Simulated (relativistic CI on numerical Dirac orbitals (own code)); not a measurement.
# Th3+: resonant inelastic scattering at the O4,5 edge

Computed with this model: Dirac-Coulomb-Breit CI, separate exchange-only KLI orbitals for each configuration, model QED, valence Slater integrals scaled by 0.7, Kramers-Heisenberg scattering through one core-hole configuration in a parametric crystal field; configurations [Rn] 5f → [Xe] 4f14 5d9 5f2 6s2 6p6; 10 K; core-hole width 1 eV; summed over polarisations. Incident energies are the highest absorption maxima for each field (at most a few, so the weaker spin-orbit partner edge can be absent), on the computed scale of the free ion. Intensities are in per cent of the strongest line above 0.02 eV; levels within 1 cm⁻¹ are merged; final levels count from the ground level, the first row holds all elastic scattering, lines under 0.4 are left out and each table stops after 24 rows. The scale of the Slater integrals is a model choice and moves the terms in proportion.

Field parameters in Wybourne normalisation; cubic f-shell fields have B⁴₄ = √(5/14) B⁴₀ and B⁶₄ = −√(7/2) B⁶₀. The field is a parameter set, without covalency.

S is read from ⟨S²⟩ = S(S + 1).

Oh, B40 = -6490, B60 = -1420 cm⁻¹:

| Final level (eV) | Degeneracy | Irrep | S | 99.4 eV | 103.3 eV |
| --- | --- | --- | --- | --- | --- |
| 0.000 | 4 | Γ8 | 0.50 | 176.6 | 242.7 |
| 0.264 | 2 | Γ7 | 0.50 | 42.0 | 100.0 |
| 0.402 | 2 | Γ6 | 0.50 | 0.3 | 2.6 |
| 0.638 | 4 | Γ8 | 0.50 | 6.2 | 23.3 |
| 0.755 | 2 | Γ7 | 0.50 | 0.2 | 9.6 |

C2v, B20 = -1830, B22 = -960, B40 = 1370, B42 = 750, B44 = 1200, B60 = -1340, B62 = -380, B64 = 930, B66 = -1200 cm⁻¹:

```
Final level (eV)  Degeneracy     S  99.4 eV  103.2 eV
           0.000           2  0.50    174.2     251.4
           0.027           2  0.50     43.3     100.0
           0.150           2  0.50      9.8      45.7
           0.478           2  0.50      0.8       5.8
           0.487           2  0.50      0.7       4.0
           0.557           2  0.50      0.5       1.2
           0.665           2  0.50      0.1       2.3
```

Oh, B40 = -3390, B60 = -1710 cm⁻¹:

| Final level (eV) | Degeneracy | Irrep | S | 99.4 eV | 103.2 eV |
| --- | --- | --- | --- | --- | --- |
| 0.000 | 4 | Γ8 | 0.50 | 171.7 | 259.2 |
| 0.140 | 2 | Γ7 | 0.50 | 43.4 | 100.0 |
| 0.413 | 2 | Γ6 | 0.50 | 0.3 | 2.6 |
| 0.591 | 4 | Γ8 | 0.50 | 4.4 | 16.6 |
| 0.611 | 2 | Γ7 | 0.50 | 0.7 | 8.5 |

For the first field the strongest loss at the lowest incident energy is the level at 0.26 eV (S = 0.50, against 0.50 in the thermal ground state).
